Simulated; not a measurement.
Input (r2SCAN/def2-TZVP):

Input:
```yaml
crystal:
  periodic: [false, false, false]
  atoms:
    - {symbol: W, position_ang: [-0.00017704, 0.00002192, -0.02491765]}
    - {symbol: H, position_ang: [1.44210201, 0.00689977, 0.91176014]}
    - {symbol: H, position_ang: [-1.42900082, -0.00852219, 0.93214613]}
basis:
  gaussian:
    orbitals: def2-TZVP
hamiltonian:
  xc: {name: r2SCAN}
magnetization: {spin_polarized: true, initial_magnetization: 4}
relax: {f_tol: 0.003, max_steps: 100}
```

Output:

```
Functional definition: r2SCAN
integrals: 0.01 GiB planned
412 factors; their error is unknown
mean field: 0.17 GiB planned
mean field evaluation 1: about -1853.9120 eV, gradient 1.6e1 eV
mean field evaluation 2: about -1853.6575 eV, gradient 2.0e1 eV
mean field evaluation 4: about -1855.5681 eV, gradient 2.0e0 eV
mean field evaluation 8: about -1855.5975 eV, gradient 3.5e-2 eV
mean field evaluation 16: about -1855.5931 eV, gradient 2.5e-6 eV
mean field -1855.59308597 eV, -68.1917881432 hartree, gradient 1.8e-6 eV, S^2 6.039337; 0 other end points of the search recorded, 0 dependent functions left out
the calculation of the forces begins
reference -1855.59310160 eV, -68.1917887176 hartree; 10, 6 occupied and 42, 46 virtual orbitals, 412 factors
relax step   1: F+E_penalty+E_count = -1855.59308597 eV  Δ(F+E_penalty+E_count) = +0.000e0 eV  max|allowed force component| = 8.837e-2 eV/Å  Δτ_max = 0.0000 Å  (31 SCF iters, accepted)
these checks for a lower state are left out or cut short: starts, cluster_reference, orbital_swaps, neighbouring_geometries, increment
integrals: 0.01 GiB planned
412 factors; their error is unknown
mean field: 0.17 GiB planned
mean field -1855.59322711 eV, -68.1917933300 hartree, gradient 2.1e-5 eV, S^2 6.038403; 0 other end points of the search recorded, 0 dependent functions left out
the calculation of the forces begins
reference -1855.59324276 eV, -68.1917939053 hartree; 10, 6 occupied and 42, 46 virtual orbitals, 412 factors
relax step   2: F+E_penalty+E_count = -1855.59322711 eV  Δ(F+E_penalty+E_count) = -1.411e-4 eV  max|allowed force component| = 7.129e-2 eV/Å  Δτ_max = 0.0082 Å  (33 SCF iters, accepted)
these checks for a lower state are left out or cut short: starts, cluster_reference, orbital_swaps, neighbouring_geometries, increment
integrals: 0.01 GiB planned
412 factors; their error is unknown
mean field: 0.17 GiB planned
mean field evaluation 32: about -1855.5934 eV, gradient 2.3e-5 eV
mean field -1855.59344864 eV, -68.1918014711 hartree, gradient 2.3e-5 eV, S^2 6.038745; 0 other end points of the search recorded, 0 dependent functions left out
the calculation of the forces begins
reference -1855.59346428 eV, -68.1918020460 hartree; 10, 6 occupied and 42, 46 virtual orbitals, 412 factors
relax step   3: F+E_penalty+E_count = -1855.59344864 eV  Δ(F+E_penalty+E_count) = -2.215e-4 eV  max|allowed force component| = 5.804e-4 eV/Å  Δτ_max = 0.0045 Å  (33 SCF iters, accepted)
integrals: 0.01 GiB planned
412 factors; their error is unknown
mean field: 0.17 GiB planned
mean field -1855.59344864 eV, -68.1918014711 hartree, gradient 2.3e-5 eV, S^2 6.038745; 1 other end points of the search recorded, 0 dependent functions left out
the calculation of the forces begins
reference -1855.59346428 eV, -68.1918020460 hartree; 10, 6 occupied and 42, 46 virtual orbitals, 412 factors
Total energy: -1855.59346428 eV, -68.1918020460 hartree
Atom 0 at    -0.000150     0.000019    -0.021163 Å, force    -0.000004     0.000001    -0.000580 eV/Å
Atom 1 at     1.439955     0.006890     0.909898 Å, force    -0.000476    -0.000003     0.000294 eV/Å
Atom 2 at    -1.426881    -0.008509     0.930254 Å, force     0.000480     0.000002     0.000287 eV/Å
Dipole moment:    -0.003139     0.000389    -0.441841 e Å
```

The spin state was set by rule; other spins were not relaxed.
